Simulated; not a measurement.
Reaction (formal exchange of groups at the Al–C bond): `B[CH2][AlH][CH3]` + `C=N` → `[CH3][AlH][CH]=N` + `BC`

Gas-phase electronic energies from the program, PBE0-D4/def2-TZVP geometries. CCSD(T)/CBS is the MP2 limit (def2-TZVPP, def2-QZVPP) plus CCSD(T) − MP2 in def2-TZVPP, frozen cores. This one scheme is used for every species. Functionals use def2-TZVPP. Each species was taken in one conformer, which may not be the lowest.

```json
{"level": "r2SCAN0-D4", "ΔE (eV)": "0.53"}
{"level": "CAM-B3LYP-D4", "ΔE (eV)": "0.45"}
{"level": "PBE", "ΔE (eV)": "0.52"}
{"level": "PBE0", "ΔE (eV)": "0.51"}
{"level": "BHLYP", "ΔE (eV)": "0.42"}
{"level": "HF/def2-TZVPP", "ΔE (eV)": "0.34"}
{"level": "MP2/CBS(def2)", "ΔE (eV)": "0.52"}
{"level": "CCSD/CBS(def2)", "ΔE (eV)": "0.47"}
```

What does CCSD(T)/CBS give? (Estimate.)

Computed: +0.49 eV. The listed levels differ from it by 0.04, -0.04, 0.03, 0.02, -0.07, -0.15, 0.03, -0.02 eV.

Largest T1 diagnostic among the species: 0.012.

At CCSD(T), def2-SVP lies −0.04 eV from the extrapolated value and def2-TZVPP +0.00 eV. In def2-TZVPP, CCSD(T) changes the Hartree–Fock value by +0.15 eV (the triples alone add +0.02 eV) and MP2 changes it by +0.18 eV.

CCSD(T)/CBS has its own doubt, a few kJ/mol and more with outer-core shells, so smaller differences from it don't rank the levels.

Wall times of runs on species here (5 to 12 atoms): CCSD(T)/def2-SVP single point (4 runs), 0.6 to 2.5 s each; PBE0-D4/def2-TZVP vibrational analysis (4 runs), 11 s to 2 min each. They ran on 2 threads of AMD EPYC 9R45 or Arm Neoverse V2 (where recorded). Some hosts were shared with other jobs. The program was a development build.
